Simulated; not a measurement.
Results at the PBE0-D4/def2-TZVP geometry: HOMO–LUMO gap (ωB97M-V/def2-TZVPP) 11.44 eV; size of the dipole moment (ωB97M-V/def2-TZVPP) 0.19 D; LUMO energy (B3LYP/def2-TZVPP) -0.82 eV.

Each molecule was computed in one conformer, which needn't be the lowest.

Question: Which molecule gave them?
A. `FC[SiH]([SiH3])Cl`
B. `F[SiH](Cl)C[SiH3]`
C. `C=C(C)I`
D. `B[SiH2]N[SiH3]`

Answer: A. The others give `C=C(C)I`: 10.40, 1.56, -0.89; `F[SiH](Cl)C[SiH3]`: 12.96, 1.84, 0.07; `B[SiH2]N[SiH3]`: 9.15, 1.17, -2.64.

B3LYP here is the variant with VWN-RPA as its local correlation; programs differ in this.

Wall time of a run on species here: PBE0-D4/def2-TZVP vibrational analysis, 2.2 min. It ran on 4 threads (processor not recorded). Development build of the program.
